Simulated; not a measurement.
Computed with an electronic-structure code on PBE0-D4/def2-TZVP structures; ΔE is electronic, products minus reactants. CCSD(T)/CBS is the MP2 limit (def2-TZVPP, def2-QZVPP) plus CCSD(T) − MP2 in def2-TZVPP, frozen cores. This one scheme is used for every species. Functionals use def2-TZVPP. def2 core potentials past Kr. For In, Se outer-core shells are correlated without core-valence functions, which leaves a few kJ/mol of doubt a bond. Scalar relativity is left out up to krypton. One conformer a species, not always the lowest.

Reaction (formal exchange of groups at the In–Cl bond): `[F][In]([Cl])[SeH]` + CH₄ → `[CH3][In]([F])[SeH]` + HCl

Q: Is it downhill or uphill in electronic energy at CCSD(T)/CBS, and by how much? (Best estimate.)

A: The calculation gave: Uphill: ΔE = +28.3 kcal/mol.

Q: What do these levels give: B97M-V, ωB97M-V, PBE-QIDH, LC-ωPBE, CCSD/def2-TZVPP, HF/CBS(def2)? (Best estimate.)

A: Computed: B97M-V 31.7, ωB97M-V 28.8, PBE-QIDH 29.0, LC-ωPBE 28.6, CCSD/def2-TZVPP 27.8, HF/CBS(def2) 34.7 kcal/mol.

Largest T1 diagnostic among the species: 0.013.

From BLYP to BHLYP (50 % exact exchange), in def2-TZVPP and without D4, ΔE moves by +2.2 kcal/mol. In def2-TZVPP, CCSD(T) changes the Hartree–Fock value by −7.2 kcal/mol (the triples alone add −0.4 kcal/mol) and MP2 changes it by −7.2 kcal/mol. At CCSD(T), def2-SVP lies +2.8 kcal/mol from the extrapolated value and def2-TZVPP −0.9 kcal/mol.

Wall-clock times of runs on species here (2 to 8 atoms): PBE0-D4/def2-TZVPP single point (4 runs), 0.2 to 3.3 s each on 2 to 4 threads; LC-wPBE/def2-TZVPP single point, 2.9 s on 4 threads; PBE0-D4/def2-TZVP relaxation (4 runs), 0.65 to 33 s each on 2 to 4 threads; PBE0-D4/def2-TZVP vibrational analysis (4 runs), 1.5 s to 1.9 min each on 2 to 4 threads. The processor wasn't recorded. The program was a development build.
